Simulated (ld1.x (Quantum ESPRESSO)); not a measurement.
Building the PAW potential for fermium (PBE, scalar-relativistic).

Fm (Z = 100), PAW, made with ld1.x (Quantum ESPRESSO) 7.5 (PBE, scalar-relativistic). Core [Xe] 4f14 5d10, reference 5f12 6s2 6p6 6d0 7s1.5 7p0 (charge +0.5). Waves: 6s (bound): rcut 2.00, rcutus 2.15 bohr; 7s (bound): rcut 2.00, rcutus 2.15 bohr; 6p (bound): rcut 2.30, rcutus 2.60 bohr; 7p (bound, empty): rcut 2.30, rcutus 2.60 bohr; 6d (bound, empty): rcut 2.95, rcutus 3.75 bohr; 6d channel at 0.75 Ry: rcut 2.95, rcutus 3.75 bohr; 5f (bound): rcut 0.80, rcutus 1.05 bohr; 5f channel at 0.55 Ry: rcut 0.80, rcutus 1.05 bohr. Local part: all-electron potential smoothed inside 1.85 bohr (lloc = -1). Core correction: Bessel-smoothed model core, default radius (core density twice the valence density). Augmentation charge: BESSEL, radius 0.70 bohr.

Calculated quality:

```
Configuration tests                       : test run stopped at test 1 of 7 (negative rho)
Lowest eigenvalue of the overlap operator : -1.52 (d channel); it is negative, so in a basis up to 400 Ry S is not positive definite and the file is unfit for use
```

The ghost test of this file was not conclusive. Its overlap operator is not positive definite in a basis up to 400 Ry (lowest eigenvalue p -0.13, d -1.52), so the file is unfit for use: the generalised eigenproblem breaks down once the basis is large enough, and its test numbers describe a broken file.

Generation and tests took about 2.3 s on one core of a shared server CPU.
